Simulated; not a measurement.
All-electron atom: At- in [Rn]. Method: scalar-relativistic Kohn-Sham, PBE, spin-unpolarised, spherical densities, point nucleus; Watson sphere of charge +1 and radius 5.88 bohr; computed with a radial shooting solver on a logarithmic mesh with Libxc functionals.

Unscreened Slater integrals over Kohn-Sham orbitals (hartree).

integral,value
"F0(6p,6p)",0.31893
"F2(6p,6p)",0.16584
"F0(6p,6s)",0.36866
"G1(6p,6s)",0.21129
"F0(6p,5d)",0.40689
"F2(6p,5d)",0.11522
"G1(6p,5d)",0.038332
"G3(6p,5d)",0.033353
"F0(6p,5p)",0.41513
"F2(6p,5p)",0.089344
"G0(6p,5p)",0.014002
"G2(6p,5p)",0.018965
"F0(6s,6s)",0.45575
"F0(6s,5d)",0.54437
"G2(6s,5d)",0.10293
"F0(6s,5p)",0.56362
"G1(6s,5p)",0.043185
"F0(5d,5d)",0.80271
"F2(5d,5d)",0.42250
"F4(5d,5d)",0.28423
"F0(5d,5p)",0.88479
"F2(5d,5p)",0.45384
"G1(5d,5p)",0.55821
"G3(5d,5p)",0.34932
"F0(5p,5p)",1.0037
"F2(5p,5p)",0.54224

Cost: the run behind this needed 0.29 s on one thread (processor not recorded).
